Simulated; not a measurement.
Reaction (ligand exchange at the Si–C bond): `[SiH3]C[SiH2][TeH]` + `N=C(O)F` → `N=C(F)O[SiH3]` + `C[SiH2][TeH]`

Computed with an electronic-structure code on PBE0-D4/def2-TZVP structures; ΔE is electronic, products minus reactants. CCSD(T)/CBS adds triple-zeta CCSD(T) − MP2 to the extrapolated MP2 energy (def2 sets, frozen cores). DFT in def2-TZVPP. B3LYP here is the variant with VWN-RPA as its local correlation; programs differ in this. Elements past krypton have def2 core potentials. For Te outer-core shells are correlated without core-valence functions, which leaves a few kJ/mol of doubt a bond. One conformer a species, not always the lowest.

| level | ΔE (kcal/mol) | difference from CCSD(T)/CBS |
| --- | --- | --- |
| PBE-D4 | -11.7 | 2.8 |
| r2SCAN-D4 | -14.2 | 0.3 |
| PBE0-D4 | -12.1 | 2.4 |
| B3LYP-D4 | -15.0 | -0.5 |
| ωB97X-V | -14.4 | 0.1 |
| ωB97M-V | -14.1 | 0.4 |
| B2PLYP | -16.2 | -1.7 |
| r2SCAN | -14.5 | 0.0 |
| PBE0 | -13.1 | 1.4 |
| B3LYP | -16.8 | -2.3 |
| HF/def2-TZVPP | -19.3 | -4.8 |
| MP2/def2-TZVPP | -14.3 | 0.2 |
| SCS-MP2/def2-TZVPP | -15.6 | -1.1 |
| CCSD/def2-TZVPP | -15.1 | -0.6 |
| HF/def2-QZVPP | -19.8 | -5.3 |
| MP2/CBS(def2) | -14.3 | 0.2 |
| CCSD(T)/CBS | -14.5 | 0 |

Largest T1 diagnostic among the species: 0.013.

The D4 term adds +1.7 kcal/mol with B3LYP and +1.0 kcal/mol with PBE0; it sums over pairs of atoms, weighted by their polarisabilities, and B3LYP, whose exchange is more repulsive, gets the larger term. In def2-TZVPP, CCSD(T) changes the Hartree–Fock value by +4.8 kcal/mol (the triples alone add +0.6 kcal/mol) and MP2 changes it by +5.0 kcal/mol.

CCSD(T)/CBS has its own doubt, a few kJ/mol and more with outer-core shells, so smaller differences from it don't rank the levels.

Wall times of runs on species here (6 to 12 atoms): PBE-D4/def2-TZVPP single point (4 runs), 1.2 to 6 s each; B3LYP-D4/def2-TZVPP single point (4 runs), 1.7 to 13 s each; MP2/def2-QZVPP single point (4 runs), 6.5 to 64 s each; CCSD(T)/def2-TZVPP single point (4 runs), 21 s to 7.2 min each. They ran on 2 to 4 threads of various AMD EPYC, Arm Neoverse and Intel Xeon processors (where recorded). Some hosts were shared, so the times are rough. The program was a development build.
